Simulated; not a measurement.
```yaml
crystal:
  periodic: [false, false, false]
  atoms:
    - {symbol: C, position_ang: [-1.355926, -0.183697, 0.523601]}
    - {symbol: C, position_ang: [0.097103, 0.139110, 0.333481]}
    - {symbol: O, position_ang: [0.426609, 1.217916, 1.137769]}
    - {symbol: Si, position_ang: [1.009755, -0.261026, -1.237742]}
    - {symbol: S, position_ang: [1.255326, -1.368588, 0.520208]}
    - {symbol: Xx, position_ang: [-1.555728, -0.418526, 1.572327]}
    - {symbol: H, position_ang: [-1.655540, -1.032714, -0.089619]}
    - {symbol: H, position_ang: [-1.957157, 0.685984, 0.245897]}
    - {symbol: H, position_ang: [1.367369, 1.402058, 1.057694]}
    - {symbol: H, position_ang: [0.324339, -0.883363, -2.395455]}
    - {symbol: H, position_ang: [2.109249, 0.645846, -1.647559]}
basis:
  gaussian: {orbitals: cc-pVTZ}
hamiltonian: {xc: {name: SVWN5}}
output: {forces: true}
```

```sh
$ dft run in.yaml --threads 4 --pin off --events-out ev --progress --plain --max-ram 10444MiB
```

It prints (some lines left out):

```
Error: YAML parse error: error: line 9 column 16: `Xx` is not an element symbol (H … Og, case-exact)
 7 |     - {symbol: Si, position_ang: [1.009755, -0.261026, -1.237742]}
 8 |     - {symbol: S, position_ang: [1.255326, -1.368588, 0.520208]}
 9 |     - {symbol: Xx, position_ang: [-1.555728, -0.418526, 1.572327]}
10 |     - {symbol: H, position_ang: [-1.655540, -1.032714, -0.089619]}
11 |     - {symbol: H, position_ang: [-1.957157, 0.685984, 0.245897]}
```

Q: Something in this input is off. What?

A: An element symbol is wrong. The program refused the input.
